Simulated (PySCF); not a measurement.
A mixed set of molecules. Theory: TDDFT B3LYP/def2-SVPD, vertical, gas phase, core orbitals frozen in the response in PySCF. Geometries: PBE0-D3(BJ)/def2-SVP; one conformer of each isolated species. Triplets are in the Tamm–Dancoff approximation. Atoms past krypton carry core potentials; spin–orbit coupling is left out.

**Question.** Rank by computed LUMO energy, lowest first.
A. `[H][In]([H])[C](F)(F)F`
B. `COCOC/C=C\Br`
C. `C1(C)(C)OBOC1(C)C`
D. `O=C(O)c1ccncc1`

**Answer.** A (-2.63 eV), D (-2.33 eV), B (-0.52 eV), C (0.19 eV).

```json
{"SMILES": "[H][In]([H])[C](F)(F)F", "LUMO (eV)": "-2.63", "gap (eV)": "5.43", "T1 (eV)": "4.09", "HOMO (eV)": "-8.06", "S1 (eV)": "4.40", "first f ≥ 0.01 (nm)": "180", "S1 mainly": "H→L (100%)"}
{"SMILES": "O=C(O)c1ccncc1", "LUMO (eV)": "-2.33", "gap (eV)": "5.19", "T1 (eV)": "3.51", "HOMO (eV)": "-7.51", "S1 (eV)": "4.05", "first f ≥ 0.01 (nm)": "256", "S1 mainly": "H→L (99%)"}
{"SMILES": "COCOC/C=C\\Br", "LUMO (eV)": "-0.52", "gap (eV)": "6.47", "T1 (eV)": "–", "HOMO (eV)": "-6.98", "S1 (eV)": "5.64", "first f ≥ 0.01 (nm)": "200", "S1 mainly": "H→L+1 (97%)"}
{"SMILES": "CC1(C)OBOC1(C)C", "LUMO (eV)": "0.19", "gap (eV)": "7.98", "T1 (eV)": "6.61", "HOMO (eV)": "-7.78", "S1 (eV)": "7.18", "first f ≥ 0.01 (nm)": "167", "S1 mainly": "H→L (99%)"}
```

H and L stand for HOMO and LUMO; a dash means that no computed state gives the value.

- `[H][In]([H])[C](F)(F)F`: Löwdin shares by element: HOMO carbon 28%, fluorine 24% or more, indium 23% (atoms not listed hold the other 25%); LUMO indium 71%, hydrogen 16%, carbon 6%.
- `O=C(O)c1ccncc1`: Löwdin shares by element: HOMO nitrogen 59%, carbon 26% or more; LUMO carbon 31% or more, nitrogen 16%, oxygen 13% or more (atoms not listed hold the other 41%).
- `COCOC/C=C\Br`: Löwdin shares by element: HOMO carbon 54% or more, bromine 33%; LUMO carbon 74% or more, bromine 11% (atoms not listed hold the other 15%).
- `CC1(C)OBOC1(C)C`: Löwdin shares by element: HOMO oxygen 55%, carbon 16% or more (atoms not listed hold the other 29%); LUMO carbon 18% or more, boron 11%, hydrogen 7% or more (atoms not listed hold the other 63%).

Run times: 4 timed runs behind this (TDDFT B3LYP/def2-SVPD; inputs of 7 to 22 atoms) took 73 s to 5 min of wall time each, on one thread (processor not recorded).
